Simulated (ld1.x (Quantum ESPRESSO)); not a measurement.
# Fm: one change to a TM potential, before and after

ld1.x (Quantum ESPRESSO) 7.5 input, shortened:

```
&input
   title='Fm', zed=100., rel=2, dft='REVPBE', iswitch=3,
   config='[Rn] 5f12 6d0 7s2 7p0', rel_dist='average'
 /
 &inputp
   pseudotype=2, tm=.true., lloc=-1, rcloc=3.20,
   nlcc=.true.
 /
4
7S  1  0   2.00   0.00  3.35  3.35  0.0
7P  2  1   0.00   0.00  3.30  3.30  0.0
6D  3  2   0.00   0.00  3.50  3.50  0.0
5F  4  3  12.00   0.00  1.15  1.15  0.0
 &test
   configts(1)='5f12 6d0 7s2 7p0'
 /
```

Open shells are filled in proportion to 2j + 1 (rel_dist='average').

Change: scalar-relativistic.

Cutoffs: the cutoffs (Ry, on a coarse ladder) from which the occupation-weighted sum of valence levels, in a spherical-Bessel basis at the reference potential, stays within 10 and 1 mRy of its value at 400 Ry; they do not see the model core or the augmentation charge, which bear on the density cutoff. Errors are all-electron minus pseudo energies relative to the spin-unpolarised reference configuration.

**Question.** Predict the effect on cutoff, ghosts and configuration errors.

**Answer.** The potential gets neither clearly harder nor softer (180 Ry and 260 Ry → 180 Ry and 260 Ry); the number of tests that count goes from 6 to 7; of the 6 tests that both files solve, the error grows in 3 and shrinks in 0 by more than 15 % and 0.3 meV (median size 285.9 → 330.9 meV); neither file shows a bound ghost at the reference potential, the only one tested.

```tsv
quantity	base	changed
cutoff, loose	180 Ry	180 Ry
cutoff, tight	260 Ry	260 Ry
bound ghosts	none	none
tests counted (converged, no solver errors)	6 of 7	7 of 7
error for 5f12 6d0 7s1 7p0, meV [ΔE 6.65 → 6.62 eV]	-9.8	-13
error for 5f11 6d0 7s0 7p0, meV [ΔE 45.91 → 46.21 eV]	-1247	-1233
error for 5f12 6d1 7s0 7p0, meV [ΔE 9.99 eV]	-19	-27
error for 5f13 6d0 7s0 7p0, meV [ΔE 6.44 → 6.20 eV]	-553	-635
error for 5f12 6d0 7s0 7p2, meV [ΔE 6.80 → 6.95 eV]	-16	-27
error for 5f10 6d0 7s0 7p0, meV [ΔE 88.51 → 89.27 eV]	-4865	-4892
s: phases at 3.81 bohr within 0.05 rad from the reference energy up to (Ry; the scan ends near 5)	0.4	0.4
```

Base: Tests not counted: 5f12 6d0 7s0 7p0 (solver errors, printed error -91 meV). These tests converged, but a pseudo level misses the all-electron one widely, so the file describes the atom poorly there or has found another state: 5f10 6d0 7s0 7p0: 5f by 5.1 eV (a node warning on the way). Changed file: These tests converged, but a pseudo level misses the all-electron one widely, so the file describes the atom poorly there or has found another state: 5f11 6d0 7s0 7p0: empty 7p by 4.4 eV (a node warning on the way); 5f10 6d0 7s0 7p0: 5f by 5.1 eV (a node warning on the way).

Time and hardware: of two timed runs behind this, the shorter took 2.4 s of wall time and the longer 3.9 s, on one thread (processor not recorded).
